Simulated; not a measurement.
Tuning the range parameter of LC-ωPBE so that −HOMO meets the ionisation energy; basis def2-SVP. System: trans-Ru(SiCl3)2(CO)4 (Si₂RuC₄Cl₆O₄). Charge 0, multiplicity 1. Geometry: r2SCAN-D4/def2-SVP. The ionised state is a doublet.

Geometry of the singlet:

Cartesian coordinates in Å:
```
Ru -0.001 -0.001 0.001
Si 1.349 -2.008 -0.425
Cl 0.413 -3.427 -1.623
Cl 3.172 -1.602 -1.344
Cl 1.826 -2.994 1.348
Si -1.349 2.008 0.424
Cl -3.166 1.612 1.359
Cl -0.400 3.433 1.607
Cl -1.835 2.986 -1.351
C -1.026 -1.011 1.312
O -1.625 -1.602 2.081
C 1.023 1.010 -1.312
O 1.622 1.602 -2.080
C -1.275 -0.502 -1.384
O -2.021 -0.795 -2.195
C 1.273 0.499 1.385
O 2.019 0.791 2.197
```

In the def2 sets Ru takes a core potential; there is no spin–orbit coupling.

```csv
ω (1/bohr),HOMO (eV),LUMO (eV),vertical IE (eV),HOMO + IE (eV)
0.1,-7.88,-1.93,8.62,0.73
0.2,-8.81,-0.99,8.91,0.10
0.3,-9.43,-0.42,9.20,-0.24
```

(1) Estimate the row for 0.15 bohr⁻¹.

(2) Where does the tuning condition hold?

Results:

(1) 
```json
{"ω (1/bohr)": "0.15", "HOMO (eV)": "-8.40", "LUMO (eV)": "-1.41", "vertical IE (eV)": "8.76", "HOMO + IE (eV)": "0.36"}
```

(2) Near ω = 0.23 bohr⁻¹, by linear interpolation.

Cost: 8 timed runs behind this (inputs of 17 atoms) needed 6.5 to 11 s of wall time each (median 10 s), on one NVIDIA H100 GPU, with 2 threads of AMD EPYC 7R13. Launch command: `dft run in.yaml --threads 2 --pin off --events-out ev --progress --plain --max-ram 32768MiB --backend cuda --devices 0, --max-vram 18GiB`. The hosts and some GPUs were shared, and the program was a development build.
